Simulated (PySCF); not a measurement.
C$_{3}$H$_{9}$O$_{2}$Si, charge -1, singlet, geometry from GFN2-xTB (a state made from the parent by changing its charge) (in this run its highest filled SCF level lies above zero, so its values depend strongly on the basis, on diffuse functions most of all), with bond 13-5 at 1.25 times its length; B3LYP/STO-3G (PySCF).

PySCF was given this input:
```python
from pyscf import gto, scf, dft

mol = gto.M(
    atom='''
C     2.46842346    0.30477657    0.59119244
C     1.60192143    0.33709671   -0.66871802
O     0.34021329    0.81336480   -0.42774031
Si   -0.75926394   -0.26152185    0.29288622
C    -2.40721014    0.60949017   -0.10839282
O    -0.60552491   -1.73516665   -0.12118654
H     2.01365806   -0.38414541    1.29593960
H     3.48071133   -0.02387669    0.35682533
H     2.50533093    1.29449392    1.04310792
H     1.55114720   -0.68440977   -1.07387705
H     2.08005575    0.98685192   -1.42442120
H    -0.57932770    0.03223762    1.75778108
H    -3.38753343    0.01745176    0.62549834
H    -2.67694303    0.50066257   -1.15560617
H    -2.40978391    1.66986662    0.12804844
''',
    basis='sto-3g',
    charge=-1,
    verbose=4,
)

mf = dft.RKS(mol)
mf.xc = 'b3lyp'
mf.kernel()
mo_i, mo_e, stable_i, stable_e = mf.stability(internal=True, external=True, return_status=True, nroots=6, tol=1e-6)
print('internally stable:', stable_i, ' externally stable:', stable_e)
if not stable_e:
    umf = mf.to_uhf() if not hasattr(mf, 'xc') else mf.to_uks()
    umf.scf_summary = {}
    umf.kernel(umf.make_rdm1(mo_e, umf.mo_occ))
```

It wrote (shortened):

```
PySCF version 2.14.0

[INPUT] verbose = 4
[INPUT] num. atoms = 15
[INPUT] num. electrons = 58
[INPUT] charge = -1
[INPUT] spin (= nelec alpha-beta = 2S) = 0
[INPUT] symmetry False subgroup None
[INPUT] Mole.unit = angstrom
[INPUT] Symbol           X                Y                Z      unit          X                Y                Z       unit  Magmom
[INPUT]  1 C      2.468423460000   0.304776570000   0.591192440000 AA    4.664644298851   0.575944246484   1.117191798513 Bohr   0.0
[INPUT]  2 C      1.601921430000   0.337096710000  -0.668718020000 AA    3.027192775772   0.637020459392  -1.263693912361 Bohr   0.0
[INPUT]  3 O      0.340213290000   0.813364800000  -0.427740310000 AA    0.642909942037   1.537036711362  -0.808312038337 Bohr   0.0
[INPUT]  4 Si    -0.759263940000  -0.261521850000   0.292886220000 AA   -1.434800902858  -0.494204672090   0.553474741459 Bohr   0.0
[INPUT]  5 C     -2.407210140000   0.609490170000  -0.108392820000 AA   -4.548967888876   1.151769496915  -0.204832743669 Bohr   0.0
[INPUT]  6 O     -0.605524910000  -1.735166650000  -0.121186540000 AA   -1.144276241502  -3.278989748979  -0.229009370584 Bohr   0.0
[INPUT]  7 H      2.013658060000  -0.384145410000   1.295939600000 AA    3.805262241923  -0.725929616909   2.448970917978 Bohr   0.0
[INPUT]  8 H      3.480711330000  -0.023876690000   0.356825330000 AA    6.577591132371  -0.045120404861   0.674302148008 Bohr   0.0
[INPUT]  9 H      2.505330930000   1.294493920000   1.043107920000 AA    4.734389309102   2.446238978715   1.971188287165 Bohr   0.0
[INPUT] 10 H      1.551147200000  -0.684409770000  -1.073877050000 AA    2.931243386886  -1.293347022277  -2.029333515956 Bohr   0.0
[INPUT] 11 H      2.080055750000   0.986851920000  -1.424421200000 AA    3.930735691327   1.864879854301  -2.691765954024 Bohr   0.0
[INPUT] 12 H     -0.579327700000   0.032237620000   1.757781080000 AA   -1.094770689374   0.060920272708   3.321724828142 Bohr   0.0
[INPUT] 13 H     -3.387533430000   0.017451760000   0.625498340000 AA   -6.401510420508   0.032979046792   1.182020553970 Bohr   0.0
[INPUT] 14 H     -2.676943030000   0.500662570000  -1.155606170000 AA   -5.058689177763   0.946115138121  -2.183779169158 Bohr   0.0
[INPUT] 15 H     -2.409783910000   1.669866620000   0.128048440000 AA   -4.553831609284   3.155590576353   0.241976482278 Bohr   0.0

nuclear repulsion = 318.667063722212
number of shells = 29
number of NR pGTOs = 129
number of NR cGTOs = 43
basis = sto-3g
ecp = {}

******** <class 'pyscf.dft.rks.RKS'> ********
method = RKS
initial guess = minao
damping factor = 0
level_shift factor = 0
DIIS = <class 'pyscf.scf.diis.CDIIS'>
diis_start_cycle = 1
diis_space = 8
diis_damp = 0
SCF conv_tol = 1e-09
SCF conv_tol_grad = None
SCF max_cycles = 50
direct_scf = True
direct_scf_tol = 1e-13
XC library pyscf.dft.libxc version 7.1.2
    S. Lehtola, C. Steigemann, M. J. T. Oliveira, and M. A. L. Marques,  SoftwareX 7, 1–5 (2018)
XC functionals = b3lyp
    P. J. Stephens, F. J. Devlin, C. F. Chabalowski, and M. J. Frisch,  J. Phys. Chem. 98, 11623 (1994)
radial grids:
    Treutler-Ahlrichs [JCP 102, 346 (1995); DOI:10.1063/1.469408] (M4) radial grids

becke partition: Becke, JCP 88, 2547 (1988); DOI:10.1063/1.454033
pruning grids: <function nwchem_prune>
grids dens level: 3
symmetrized grids: False
atomic radii adjust function: <function treutler_atomic_radii_adjust>
small_rho_cutoff = 0
Set gradient conv threshold to 3.16228e-05
Initial guess from minao.
tot grids = 177976
init E= -553.059458396546
cycle= 1 E= -552.311844855157  delta_E= 0.748  |g|= 0.849  |ddm|= 4.63
cycle= 2 E= -549.888160950722  delta_E= 2.42  |g|= 2.92  |ddm|= 5.59
cycle= 3 E= -552.56938500141  delta_E= -2.68  |g|= 0.477  |ddm|= 4.59
cycle= 4 E= -552.628756958679  delta_E= -0.0594  |g|= 0.187  |ddm|= 0.859
cycle= 5 E= -552.639349466445  delta_E= -0.0106  |g|= 0.0291  |ddm|= 0.268
cycle= 6 E= -552.639626565251  delta_E= -0.000277  |g|= 0.0118  |ddm|= 0.0579
cycle= 7 E= -552.639670790854  delta_E= -4.42e-05  |g|= 0.00305  |ddm|= 0.0192
cycle= 8 E= -552.639674022779  delta_E= -3.23e-06  |g|= 0.000508  |ddm|= 0.00513
cycle= 9 E= -552.639674110835  delta_E= -8.81e-08  |g|= 0.000117  |ddm|= 0.00097
cycle= 10 E= -552.639674115284  delta_E= -4.45e-09  |g|= 1.79e-05  |ddm|= 0.000186
cycle= 11 E= -552.639674115413  delta_E= -1.29e-10  |g|= 3.29e-06  |ddm|= 3.83e-05
Extra cycle  E= -552.639674115414  delta_E= -1.48e-12  |g|= 3.49e-06  |ddm|= 1.05e-05
converged SCF energy = -552.639674115414
rhf_internal: lowest eigs of H = [0.84847833 0.90171221 1.15948966 1.18544433 1.22432192 1.30652798]
<class 'pyscf.dft.rks.RKS'> wavefunction is stable in the internal stability analysis
rhf_real2complex: lowest eigs of H = [0.20557357 0.21805249 0.2728481  0.28102353 0.29152504 0.31045665]
<class 'pyscf.dft.rks.RKS'> wavefunction is stable in the real -> complex stability analysis
rhf_external: lowest eigs of H = [0.19427049 0.19939354 0.23725112 0.24714367 0.26507432 0.27684356]
<class 'pyscf.dft.rks.RKS'> wavefunction is stable in the RHF/RKS -> UHF/UKS stability analysis
internally stable: True  externally stable: True
```
